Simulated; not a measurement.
The radon ion Rn9+, configuration [Xe] 4f14 5d9. All-electron calculation, Dirac Kohn-Sham, BLYP, spin-unpolarised, spherical densities, finite nucleus; open shells fill j = l - 1/2 first; Fermi nuclear charge, rms radius 5.6915 fm. Program: a radial shooting solver on a logarithmic mesh with Libxc functionals.

Unscreened Slater integrals over Kohn-Sham orbitals (eV). Large and small components are both included.

integral          value
F0(5d5/2,5d5/2)  23.683
F2(5d5/2,5d5/2)  12.642
F4(5d5/2,5d5/2)  8.6029
F0(5d5/2,5d3/2)  23.988
F2(5d5/2,5d3/2)  12.787
G2(5d5/2,5d3/2)  12.760
G4(5d5/2,5d3/2)  8.6843
F0(5d5/2,5p3/2)  25.426
F2(5d5/2,5p3/2)  13.353
G1(5d5/2,5p3/2)  16.676
G3(5d5/2,5p3/2)  10.513
F0(5d5/2,5p1/2)  26.286
G3(5d5/2,5p1/2)  9.7441
F0(5d3/2,5d3/2)  24.309
F2(5d3/2,5d3/2)  12.961
F0(5d3/2,5p3/2)  25.827
F2(5d3/2,5p3/2)  13.660
G1(5d3/2,5p3/2)  17.234
G3(5d3/2,5p3/2)  10.869
F0(5d3/2,5p1/2)  26.747
G1(5d3/2,5p1/2)  16.310
F0(5p3/2,5p3/2)  27.740
F2(5p3/2,5p3/2)  15.017
F0(5p3/2,5p1/2)  28.957
G2(5p3/2,5p1/2)  15.055
F0(5p1/2,5p1/2)  30.436

The run behind this took 0.14 s (wall time) on one thread (processor not recorded).
